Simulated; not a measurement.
Ionisation of the protactinium ion Pa3+, [Rn] 5f2, to [Rn] 5f1 as the strength of local exchange is varied. Calculated with a radial shooting solver on a logarithmic mesh with Libxc functionals: non-relativistic Kohn-Sham, Slater X-alpha exchange (alpha = 2/3 is LDA exchange), no correlation, spin-unpolarised, spherical densities, point nucleus; relativity is left out, which matters for an element this heavy.

[
 {"alpha": "0.583", "E(Pa3+) (hartree)": "-24939.4620", "exchange (hartree)": "-355.5061", "IE (eV)": "33.661", "-e of the level emptied (eV)": "26.581 (5f)", "<r> of it (bohr)": "1.372"},
 {"alpha": "0.667", "E(Pa3+) (hartree)": "-24990.7359", "exchange (hartree)": "-407.5486", "IE (eV)": "35.794", "-e of the level emptied (eV)": "28.569 (5f)", "<r> of it (bohr)": "1.343"},
 {"alpha": "0.722", "E(Pa3+) (hartree)": "-25024.3639", "exchange (hartree)": "-441.7355", "IE (eV)": "37.223", "-e of the level emptied (eV)": "29.905 (5f)", "<r> of it (bohr)": "1.326"},
 {"alpha": "0.728", "E(Pa3+) (hartree)": "-25028.0351", "exchange (hartree)": "-445.4703", "IE (eV)": "37.380", "-e of the level emptied (eV)": "30.053 (5f)", "<r> of it (bohr)": "1.324"},
 {"alpha": "0.917", "E(Pa3+) (hartree)": "-25143.9471", "exchange (hartree)": "-563.6532", "IE (eV)": "42.488", "-e of the level emptied (eV)": "34.859 (5f)", "<r> of it (bohr)": "1.270"}
]

NIST Atomic Spectra Database: 30.9 +/- 0.4 eV (semi-empirical). The central value is not met in this range of alpha. Relativity is left out here, which matters for elements this heavy. Spin polarisation and multiplet splitting are left out, so open shells lie too high by an amount that depends on their filling.

Beside tabulated values, note that spin-unpolarised runs miss the spin-polarisation part of the exchange energy of open shells.

Timing: 10 timed runs behind this needed 0.11 to 0.13 s of wall time each (median 0.12 s), on one thread (processor not recorded).
